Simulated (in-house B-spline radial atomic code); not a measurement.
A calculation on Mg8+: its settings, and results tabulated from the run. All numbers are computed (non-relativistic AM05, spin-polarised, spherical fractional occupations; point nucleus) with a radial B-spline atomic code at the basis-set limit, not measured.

Command:
```bash
python run_scf.py task.json out
```
Settings:
```
Z                12
configuration    [He] 2s2
hamiltonian      nr
method           am05
spin_polarised   True
```

Output (hartree, bohr):
```
 radial grid: 37 intervals, B-splines of order 8, outer radius 4.5977 bohr

 iter        energy (Eh)    residual
    1        -160.316221    7.25e-01
    2        -161.356176    3.30e-02
    3        -161.359152    1.55e-02
    4        -161.359809    7.31e-03
    5        -161.359994    4.40e-04
    6        -161.359994    1.20e-06
    7        -161.359994    2.11e-08

 total energy                      -161.35999
 kinetic                             161.1407
 electron-nucleus                   -340.2759
 Hartree                              26.3774
 exchange-correlation                 -8.6022

 orbital      occ     eigenvalue          <r>       <r^2>       <1/r>     <1/r^2>       <r^4>       r_max
 1s up      1.000       -57.4682     0.130288   0.0227975     11.6104     272.294  0.00133265     0.08547
 1s down    1.000       -57.4682     0.130288   0.0227975     11.6104     272.294  0.00133265     0.08547
 2s up      1.000       -11.3203     0.574043    0.385432     2.56775      26.989    0.248564      0.4901
 2s down    1.000       -11.3203     0.574043    0.385432     2.56775      26.989    0.248564      0.4901
```

The run behind this took 0.02 s (wall time) on one thread (processor not recorded).
